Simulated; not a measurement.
Starting geometry of a relaxation: GeFCl2, start shape: trigonal planar.

```xyz
4

Ge     0.1095     0.0000     0.0000
F      1.8324     0.0000     0.0000
Cl    -0.9710     1.8714     0.0000
Cl    -0.9710    -1.8714     0.0000
```
Charge 0, spin multiplicity 2.

Level of theory: PBE0-D3(BJ)/def2-TZVP, unrestricted.

After 8 energy evaluations the energy has fallen by 4.73 kcal/mol and the intended bonds are there, in a shape that is T-shaped, trans Cl/Cl. The end point (C2v): first-order saddle, 193i cm⁻¹. The lowest imaginary mode moves mainly Ge1, Cl3, Cl4, F2. The symmetry of the start probably held the run here.
Followed downhill from there, the structure relaxes by a further 19.6 kcal/mol and now the bonds are those of the previous point, in a shape that is pyramidal, angles summing to 323° (now against before: Cl–Ge 2.14 against 2.24 Å; sorted bond angles differing by up to 48°). The end point (Cs): minimum.

Final geometry:
```xyz
4

Ge     0.0594     0.0000    -0.4730
F      1.6841     0.0000     0.1219
Cl    -0.8718     1.7626     0.3148
Cl    -0.8718    -1.7626     0.3148
```

At the end point <S²> = 0.75. Bonds are judged by distance (1.2 times the sum of covalent radii, 1.32 for bridging hydrogen, 1.5 where pieces are held stiffly; atoms across a flat four-ring of two O, N, S or halogen bridges, and doubly bridged s-block atoms, are not joined).
